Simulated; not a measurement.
## Nudged elastic band run: BClFH3O

Input file:

```yaml
crystal:
  periodic: [false, false, false]
  atoms:
    - { symbol: B, position_ang: [-0.075502, -0.352918, 0.193429] }
    - { symbol: O, position_ang: [-0.089093, -0.692966, 1.489828] }
    - { symbol: H, position_ang: [-0.984098, -0.744944, 1.87713] }
    - { symbol: F, position_ang: [1.081295, -0.259332, -0.427883] }
    - { symbol: Cl, position_ang: [-1.556466, -0.056062, -0.722661] }
    - { symbol: H, position_ang: [-0.041149, 2.289653, 0.526236] }
    - { symbol: H, position_ang: [0.409013, 2.097369, 1.11952] }
basis:
  gaussian: { orbitals: def2-mTZVP }
hamiltonian:
  xc: lda
neb:
  order_check: false
  images: 7
  f_tol: 0.03
  max_iterations: 60
  final_atoms:
    - { symbol: B, position_ang: [0.1341137, 0.54194674, 0.01980774] }
    - { symbol: O, position_ang: [-0.23956559, 0.38047304, 1.60953716] }
    - { symbol: H, position_ang: [0.08047514, -0.52223944, 1.85016274] }
    - { symbol: F, position_ang: [0.83463999, -0.60095968, -0.21852454] }
    - { symbol: Cl, position_ang: [-1.55717335, 0.55399074, -0.72501308] }
    - { symbol: H, position_ang: [0.72205971, 1.58502136, -0.09449955] }
    - { symbol: H, position_ang: [-1.23054959, 0.34256724, 1.61412854] }
  initial_path:
    images:
      - { positions_ang: [[-0.075502, -0.352918, 0.193429], [-0.089093, -0.692966, 1.489828], [-0.984098, -0.744944, 1.87713], [1.081295, -0.259332, -0.427883], [-1.556466, -0.056062, -0.722661], [-0.041149, 2.289653, 0.526236], [0.409013, 2.097369, 1.11952]] }
      - { positions_ang: [[-0.05612197, -0.26183916, 0.14366132], [-0.06667506, -0.52484287, 1.55588827], [-0.96503621, -0.63676572, 1.92914682], [1.09738241, -0.18730993, -0.48703734], [-1.56935015, -0.03689189, -0.77623187], [-0.01542928, 2.0710794, 0.51710501], [0.31923027, 1.85737017, 1.17306679]] }
      - { positions_ang: [[-0.03674194, -0.17076032, 0.09389364], [-0.04425712, -0.35671975, 1.62194855], [-0.94597443, -0.52858743, 1.98116365], [1.11346982, -0.11528787, -0.54619168], [-1.58223431, -0.01772178, -0.82980274], [0.01029044, 1.8525058, 0.50797402], [0.22944754, 1.61737135, 1.22661357]] }
      - { positions_ang: [[-0.01736191, -0.07968148, 0.04412595], [-0.02183918, -0.18859662, 1.68800882], [-0.92691264, -0.42040915, 2.03318047], [1.12955723, -0.0432658, -0.60534602], [-1.59511846, 0.00144833, -0.88337361], [0.03601016, 1.6339322, 0.49884303], [0.13966481, 1.37737252, 1.28016036]] }
      - { positions_ang: [[0.00201813, 0.01139735, -0.00564173], [0.00057876, -0.02047349, 1.75406909], [-0.90785086, -0.31223087, 2.08519729], [1.14564463, 0.02875626, -0.66450036], [-1.60800262, 0.02061844, -0.93694448], [0.06172988, 1.41535861, 0.48971203], [0.04988208, 1.13737369, 1.33370715]] }
      - { positions_ang: [[0.03504202, 0.1440347, 0.00072064], [-0.05945733, 0.07976314, 1.71793611], [-0.66076936, -0.36473301, 2.02643866], [1.06789347, -0.12867272, -0.5530064], [-1.5952953, 0.15396152, -0.88396163], [0.22681234, 1.45777429, 0.34365914], [-0.27022584, 0.93867208, 1.40381249]] }
      - { positions_ang: [[0.06806591, 0.27667205, 0.00708301], [-0.11949342, 0.17999978, 1.68180312], [-0.41368786, -0.41723515, 1.96768002], [0.99014231, -0.28610171, -0.44151245], [-1.58258798, 0.28730459, -0.83097878], [0.39189479, 1.50018998, 0.19760624], [-0.59033376, 0.73997047, 1.47391784]] }
      - { positions_ang: [[0.1010898, 0.40930939, 0.01344537], [-0.1795295, 0.28023641, 1.64567014], [-0.16660636, -0.4697373, 1.90892138], [0.91239115, -0.44353069, -0.3300185], [-1.56988067, 0.42064766, -0.77799593], [0.55697725, 1.54260567, 0.05155334], [-0.91044167, 0.54126885, 1.54402319]] }
      - { positions_ang: [[0.1341137, 0.54194674, 0.01980774], [-0.23956559, 0.38047304, 1.60953716], [0.08047514, -0.52223944, 1.85016274], [0.83463999, -0.60095968, -0.21852454], [-1.55717335, 0.55399074, -0.72501308], [0.72205971, 1.58502136, -0.09449955], [-1.23054959, 0.34256724, 1.61412854]] }
```

Command:

```bash
$ dft run input.yaml --threads 2 --pin off --max-ram 3072MiB --backend cpu --events-out ev --progress --plain --runs-dir out
```

Output, in part (warnings, iteration lines, the closing report on the highest movable image, with atoms numbered from 0):

```
NEB end point (image 0): max|allowed force component| = 1.678e-2 eV/Å (the criterion of neb.relax_end_points is 1.000e-2)
NEB end point (image 8): max|allowed force component| = 1.081e-2 eV/Å (the criterion of neb.relax_end_points is 1.000e-2)
NEB iter   1: max|band force component| = 2.643e1 eV/Å  barrier→ = 7.2997 eV  barrier← = 6.8205 eV  Δτ_max = 0.1974 Å  (234 SCF iters)
NEB iter   2: max|band force component| = 3.881e0 eV/Å  barrier→ = 1.8068 eV  barrier← = 1.3275 eV  Δτ_max = 0.2000 Å  (239 SCF iters)
NEB iter   3: max|band force component| = 3.221e0 eV/Å  barrier→ = 1.6399 eV  barrier← = 1.1607 eV  Δτ_max = 0.1925 Å  (227 SCF iters)
NEB iter   4: max|band force component| = 2.301e0 eV/Å  barrier→ = 1.4783 eV  barrier← = 0.9990 eV  Δτ_max = 0.1398 Å  (232 SCF iters)
NEB iter   5: max|band force component| = 2.088e0 eV/Å  barrier→ = 1.4712 eV  barrier← = 0.9920 eV  Δτ_max = 0.1371 Å  (211 SCF iters)
NEB iter   6: max|band force component| = 6.408e-1 eV/Å  barrier→ = 1.4607 eV  barrier← = 0.9815 eV  Δτ_max = 0.0628 Å  (201 SCF iters)
NEB iter   7: max|band force component| = 5.878e-1 eV/Å  barrier→ = 1.4845 eV  barrier← = 1.0053 eV  CI = image 3  Δτ_max = 0.2000 Å  (204 SCF iters)
NEB iter   8: max|band force component| = 1.277e0 eV/Å  barrier→ = 1.5136 eV  barrier← = 1.0343 eV  CI = image 3  Δτ_max = 0.0583 Å  (210 SCF iters)
NEB iter   9: max|band force component| = 4.036e-1 eV/Å  barrier→ = 1.4909 eV  barrier← = 1.0117 eV  CI = image 3  Δτ_max = 0.0555 Å  (202 SCF iters)
NEB iter  10: max|band force component| = 1.429e-1 eV/Å  barrier→ = 1.4860 eV  barrier← = 1.0068 eV  CI = image 3  Δτ_max = 0.0269 Å  (190 SCF iters)
NEB iter  11: max|band force component| = 9.883e-2 eV/Å  barrier→ = 1.4823 eV  barrier← = 1.0031 eV  CI = image 3  Δτ_max = 0.0288 Å  (200 SCF iters)
NEB iter  12: max|band force component| = 9.401e-2 eV/Å  barrier→ = 1.4811 eV  barrier← = 1.0018 eV  CI = image 3  Δτ_max = 0.0103 Å  (206 SCF iters)
NEB iter  13: max|band force component| = 2.772e-2 eV/Å  barrier→ = 1.4809 eV  barrier← = 1.0017 eV  CI = image 3  Δτ_max = 0.0000 Å  (359 SCF iters)
Total energy: -17935.53394269 eV, -659.1187152522 hartree
Atom 0 at     0.008302     0.259258     0.127434 Å, force    -0.004007     0.009753     0.022409 eV/Å
Atom 1 at    -0.013282    -0.128707     1.595120 Å, force     0.002869     0.003095     0.002526 eV/Å
Atom 2 at    -0.917867    -0.412904     1.851493 Å, force    -0.003101    -0.001839    -0.000947 eV/Å
Atom 3 at     1.120181    -0.135466    -0.490446 Å, force     0.008881    -0.002523    -0.010211 eV/Å
Atom 4 at    -1.570589    -0.030730    -0.685320 Å, force    -0.000960     0.004078    -0.004341 eV/Å
Atom 5 at     0.104427     1.614275     0.360667 Å, force    -0.005322    -0.004354    -0.015765 eV/Å
Atom 6 at     0.012828     1.115073     1.296651 Å, force     0.001642    -0.008211     0.006329 eV/Å
Dipole moment:    -0.221288     0.203496     0.505581 e Å
```

The forces met the threshold. A vibrational analysis at the climbing image gives one clearly imaginary mode, 1249i cm⁻¹: a first-order saddle point. The orbitals stay closed-shell, which can raise the energy where a bond breaks towards radicals; this wasn't checked here.

Final band (atoms are numbered from 1 in the order of the input):

| image | path coordinate (Å) | energy (kJ/mol) | H6–H7 (Å) | B1–H6 (Å) | O2–H7 (Å) |
| --- | --- | --- | --- | --- | --- |
| 0 | 0.00 | 0.0 | 0.77 | 2.66 | 2.86 |
| 1 | 0.57 | 4.6 | 0.77 | 2.38 | 2.34 |
| 2 | 1.14 | 49.5 | 0.79 | 1.85 | 1.84 |
| 3 | 1.70 | 142.9 | 1.06 | 1.38 | 1.28 |
| 4 | 2.29 | 70.6 | 1.72 | 1.23 | 0.99 |
| 5 | 2.87 | 49.2 | 2.28 | 1.21 | 0.98 |
| 6 | 3.45 | 48.6 | 2.43 | 1.21 | 0.99 |
| 7 | 4.03 | 47.4 | 2.67 | 1.20 | 0.99 |
| 8 | 4.61 | 46.2 | 2.88 | 1.20 | 0.99 |

The run took 45 s on 2 threads of Intel(R) Xeon(R) 6975P-C (Granite Rapids) (shared host), peak memory 0.17 GiB.
